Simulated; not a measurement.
```yaml
crystal:
  periodic: [false, false, false]
  atoms:
    - {symbol: C, position_ang: [-0.681128, 1.826032, 0.314530]}
    - {symbol: C, position_ang: [0.052280, 1.086880, 1.156856]}
    - {symbol: Si, position_ang: [0.354577, -0.718239, 0.976855]}
    - {symbol: Si, position_ang: [0.125884, -1.587596, -1.165817]}
    - {symbol: H, position_ang: [-1.128900, 1.404061, -0.580851]}
    - {symbol: H, position_ang: [-0.862375, 2.882546, 0.486663]}
    - {symbol: H, position_ang: [0.459636, 1.575639, 2.040982]}
    - {symbol: H, position_ang: [1.575445, -1.151300, 1.709861]}
    - {symbol: H, position_ang: [-1.208516, -1.213207, -1.707875]}
    - {symbol: H, position_ang: [1.164499, -1.091477, -2.112283]}
    - {symbol: H, position_ang: [0.213999, -3.070239, -1.098521]}
basis:
  gaussian: {orbitals: STO-3G}
magnetization: {spin_polarized: true, initial_magnetization: 1}
hamiltonian: {xc: {name: M06-2X}}
output: {forces: true}
```

```sh
$ dft run in.yaml --threads 4 --pin off --events-out ev --progress --plain --max-ram 10444MiB
```

(1) How does the program answer? (Estimate.)

Answers

(1) Computed: The program refused the input.
```
Error: YAML parse error: error: line 18 column 19: hamiltonian.xc: no functional is named "M06-2X"; the names, which are not case-sensitive, are SVWN5, SPW92, PBE, PBE0, PBEsol, revPBE, revPBE0, RPBE, rPW86-PBE, HSE06, wPBEh, LC-wPBE, HISS, HF, BLYP, B3LYP, B3LYP5, BHLYP, CAM-B3LYP, r2SCAN, r2SCANh, r2SCAN0, r2SCAN50, B97, wB97, wB97X, wB97X-V, B97M-V, wB97M-V, B2PLYP, B2GP-PLYP, PBE0-DH, PBE-QIDH
16 |   gaussian: {orbitals: STO-3G}
17 | magnetization: {spin_polarized: true, initial_magnetization: 1}
18 | hamiltonian: {xc: {name: M06-2X}}
19 | output: {forces: true}
```

HSE06 is defined as in plane-wave codes.
